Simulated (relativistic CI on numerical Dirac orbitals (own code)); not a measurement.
**Line list: Electric-dipole lines, Fm XC**

Method of calculation: Dirac-Coulomb-Breit CI, orbitals from a KLI potential per configuration, model QED (radiative potential, 1s self-energy scaled to tabulated hydrogen-like ionisation energies), unscaled Slater integrals (own radial code, finite nucleus).

Configurations in the expansion (outside the closed core [Ne]): 3s, 3p, 3d, 4s, 4p, 4d, 4f, 5s, 5p, 5d, 5f, 5g, 6s, 6p, 6d. Levels of other configurations are missing.

```
λ vac (Å)            Lower            Upper   A (s⁻¹)        gf  Branching (%)
   1.2159   3p 2P°_1/2 [2]   5d 2D_3/2 [16]  1.88e+14  1.66e-01           62.3
   1.2399   3p 2P°_3/2 [3]   6d 2D_5/2 [26]  1.36e+14  1.88e-01           60.4
   1.4390   3p 2P°_3/2 [3]   5d 2D_5/2 [17]  2.37e+14  4.41e-01           71.1
   1.4813    3d 2D_3/2 [4]  5f 2F°_5/2 [18]  3.24e+14  6.40e-01           62.6
   1.5369    3d 2D_5/2 [5]  5f 2F°_7/2 [19]  3.17e+14  8.97e-01           65.1
   1.6354   3p 2P°_1/2 [2]    4d 2D_3/2 [9]  2.97e+14  4.77e-01           75.6
   1.7547    3s 2S_1/2 [1]   4p 2P°_1/2 [7]  2.95e+14  2.72e-01           75.4
   2.0422   3p 2P°_3/2 [3]   4d 2D_5/2 [10]  4.51e+14  1.69e+00           99.0
   2.0922   3p 2P°_3/2 [3]    4d 2D_3/2 [9]  8.33e+13  2.19e-01           21.2
   2.1197    3d 2D_3/2 [4]  4f 2F°_5/2 [11]  9.12e+14  3.68e+00           93.0
   2.2229    3d 2D_5/2 [5]  4f 2F°_7/2 [12]  9.21e+14  5.46e+00           99.5
   2.2488    3d 2D_5/2 [5]  4f 2F°_5/2 [11]  6.04e+13  2.75e-01            6.2
   2.4601   3p 2P°_3/2 [3]    4s 2S_1/2 [6]  2.61e+14  4.74e-01           78.7
   2.9692   4p 2P°_3/2 [8]   6d 2D_5/2 [26]  5.62e+13  4.46e-01           25.0
   3.6526   4p 2P°_1/2 [7]   5d 2D_3/2 [16]  4.43e+13  3.54e-01           14.7
   3.9830    4s 2S_1/2 [6]  5p 2P°_1/2 [14]  6.34e+13  3.02e-01           20.8
   4.4398   4p 2P°_3/2 [8]   5d 2D_5/2 [17]  8.85e+13  1.57e+00           26.6
   4.5671    4d 2D_3/2 [9]  5f 2F°_5/2 [18]  1.60e+14  3.00e+00           30.9
   4.7636   4d 2D_5/2 [10]  5f 2F°_7/2 [19]  1.69e+14  4.60e+00           34.7
   4.8491  4f 2F°_5/2 [11]   5g 2G_7/2 [20]  2.76e+14  7.78e+00           94.3
   4.9355  4f 2F°_7/2 [12]   5g 2G_9/2 [21]  2.79e+14  1.02e+01           97.7
   5.1225   4d 2D_5/2 [10]  5p 2P°_3/2 [15]  2.03e+13  3.20e-01           16.9
   5.4471   4p 2P°_3/2 [8]   5s 2S_1/2 [13]  8.41e+13  7.48e-01           32.9
   5.5679    4d 2D_3/2 [9]  5p 2P°_1/2 [14]  4.45e+13  4.14e-01           14.6
   6.4370   3p 2P°_1/2 [2]    3d 2D_3/2 [4]  2.77e+13  6.89e-01           99.9
   6.4610    3s 2S_1/2 [1]   3p 2P°_3/2 [3]  3.78e+13  9.47e-01           99.9
   7.5812   5s 2S_1/2 [13]  6p 2P°_1/2 [23]  1.95e+13  3.37e-01            9.2
   8.2225  5p 2P°_3/2 [15]   6d 2D_5/2 [26]  2.54e+13  1.54e+00           11.3
   9.4516   5d 2D_5/2 [17]  6p 2P°_3/2 [24]  9.93e+12  5.32e-01           10.8
   10.215  5p 2P°_3/2 [15]   6s 2S_1/2 [22]  3.28e+13  1.03e+00           18.4
   10.386   5d 2D_3/2 [16]  6p 2P°_1/2 [23]  2.06e+13  6.65e-01            9.7
   15.821    4s 2S_1/2 [6]   4p 2P°_3/2 [8]  8.94e+12  1.34e+00            6.5
   15.915   4p 2P°_1/2 [7]    4d 2D_3/2 [9]  7.85e+12  1.19e+00            2.0
   20.435   3p 2P°_3/2 [3]    3d 2D_5/2 [5]  1.12e+12  4.20e-01           98.4
   31.651   5s 2S_1/2 [13]  5p 2P°_3/2 [15]  2.87e+12  1.72e+00            2.4
   31.900  5p 2P°_1/2 [14]   5d 2D_3/2 [16]  2.68e+12  1.63e+00            0.9
   50.096   4p 2P°_3/2 [8]   4d 2D_5/2 [10]  3.25e+11  7.34e-01            0.1
   55.682   6s 2S_1/2 [22]  6p 2P°_3/2 [24]  1.12e+12  2.09e+00            1.2
   56.130  6p 2P°_1/2 [23]   6d 2D_3/2 [25]  1.08e+12  2.04e+00            0.5
   63.852    4d 2D_3/2 [9]  4f 2F°_5/2 [11]  9.48e+10  3.48e-01            0.0
   99.441  5p 2P°_3/2 [15]   5d 2D_5/2 [17]  1.14e+11  1.02e+00            0.0
   109.45   4d 2D_5/2 [10]  4f 2F°_7/2 [12]  2.03e+10  2.92e-01            0.0
   124.85   5d 2D_3/2 [16]  5f 2F°_5/2 [18]  4.53e+10  6.35e-01            0.0
   173.64  6p 2P°_3/2 [24]   6d 2D_5/2 [26]  4.73e+10  1.28e+00            0.0
   215.05   5d 2D_5/2 [17]  5f 2F°_7/2 [19]  9.56e+09  5.30e-01            0.0
```

Terms are leading LS components. Brackets give the number of a level in order of energy, since labels repeat. The list gives strong lines, with weight on those to low levels, without lines whose two gauges differ by over a factor of 2.5. Levels whose partners in the same complex of configurations lie outside the list can be far off, and so can their lines. Rates are taken at the computed energies, electric ones in the length gauge.

At this charge energies of transitions that change n are usually good to better than 1 %, and those within a shell (Δn = 0) to a few per cent.

Timing: the calculation behind this took 0.88 s of wall time on one thread (processor not recorded).
